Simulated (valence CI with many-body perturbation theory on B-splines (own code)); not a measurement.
## Questions on Cf34+

Computed by relativistic CI+MBPT: four valence electrons over a frozen Dirac-Fock core [Kr] 4d10 4f14, radial functions for each j: 11 s, 11 p, 10 d, 8 f, 5 g, 2 h, with the one-electron correlation potential Σ1 (screened to all orders), the two-electron term Σ2, the three-electron term Σ3, Breit, model QED; selected single and double excitations, second order for the rest, scaled by the run's own slope (own B-spline code, finite nucleus).

The last digits are not significant, and no measured levels were compared; by estimate large intervals hold to a few tenths of a per cent, small ones and those within an open d or f shell to about a per cent. The list stops below the first excitations out of the core.

Levels are named by their leading jj configuration (3d3/2^4 stands for four electrons in 3d with j = 3/2), which in mixed levels can hold well under half, so a name can repeat and another be missing.

Rates and lifetimes use the calculated energies. Strong lines usually hold to 10 to 20 %, long lifetimes can be off by a factor of two.

Question: What is the ground level?

Answer: (5s^2 5p1/2^2) J=0, composition 69 % 5s2 5p2 3P + 31 % 5s2 5p2 1S.

Question: How well does LS coupling describe the low levels?

Answer: Among the lowest 7 levels the leading LS term, summed over configurations, holds 64 % on average. For single configurations the figures are 64 % in LS and 99 % in jj coupling. Terms mix most in the J = 1 level at 1560600 cm⁻¹, where the leading one holds 34 %.

Question: Where does the other parity begin?

Answer: At (5s 5p1/2^2 5p3/2) J=2, 1483000 cm⁻¹.

Question: What is the ionisation energy?

Answer: 1260.6 eV; NIST lists 1250 ± 60 eV (theoretical).

Question: Among levels below 1826700 cm⁻¹, which E1 lines absorb most strongly from the ground level?

Answer: to (5s 5p1/2^2 5p3/2) J=1 at 6.408 nm, f = 1.06.

Cost: the calculation behind this took 75 s (wall time) on one thread of Arm Neoverse V2. The host was shared, so the time is rough.
